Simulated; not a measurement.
Geometry (Å), basis def2-TZVPD:
```xyz
8

B     -0.90525     0.12045    -0.02410
N      0.71029    -0.09451     0.01891
H     -1.36095    -0.64786    -0.85475
H     -1.11820     1.28062    -0.33486
H     -1.34300    -0.12422     1.08786
H      0.99669    -1.06772     0.27860
H      1.19725     0.52556     0.70812
H      1.18241     0.09293    -0.89683
```

Output of a run of the program:

```
WARN dft: RAYON_NUM_THREADS=1 ignored (pool sized by the plan → 1); use --threads N
Functional definition: wB97X
integrals: 0.04 GiB planned
650 factors; their error is unknown
integrals: 0.07 GiB planned
316 factors; integrals over basis functions are off by at most 3.6e-6 eV
mean field: 0.49 GiB planned
mean field evaluation 1: about -2261.6609 eV, gradient 3.5e1 eV
mean field evaluation 2: about -2262.9998 eV, gradient 2.8e1 eV
mean field evaluation 4: about -2264.4829 eV, gradient 8.8e-1 eV
mean field evaluation 8: about -2264.4746 eV, gradient 3.4e-1 eV
mean field evaluation 16: about -2264.4747 eV, gradient 2.6e-5 eV
mean field -2264.47473120 eV, -83.2179114556 hartree, gradient 2.6e-5 eV, S^2 0.000000; 0 other end points of the search recorded, 0 dependent functions left out
reference -2264.47469473 eV, -83.2179101153 hartree; 9, 9 occupied and 119, 119 virtual orbitals, 650 factors
Total energy: -2264.47469473 eV, -83.2179101153 hartree
```

Task: Write an input that produces this run.

Result: This is not unique; one that fits is 
Input:
```yaml
crystal:
  periodic: [false, false, false]
  atoms:
    - {symbol: B, position_ang: [-0.90524641, 0.12044635, -0.02410025]}
    - {symbol: N, position_ang: [0.71029122, -0.09450685, 0.01890999]}
    - {symbol: H, position_ang: [-1.36095452, -0.64785713, -0.85475039]}
    - {symbol: H, position_ang: [-1.11820378, 1.28062491, -0.33486486]}
    - {symbol: H, position_ang: [-1.34299992, -0.12421564, 1.08785845]}
    - {symbol: H, position_ang: [0.99669065, -1.06772454, 0.27859942]}
    - {symbol: H, position_ang: [1.19724742, 0.52555641, 0.70812051]}
    - {symbol: H, position_ang: [1.18241362, 0.09293220, -0.89683177]}
basis:
  gaussian:
    orbitals: def2-TZVPD
hamiltonian:
  xc: {name: wB97X}
```
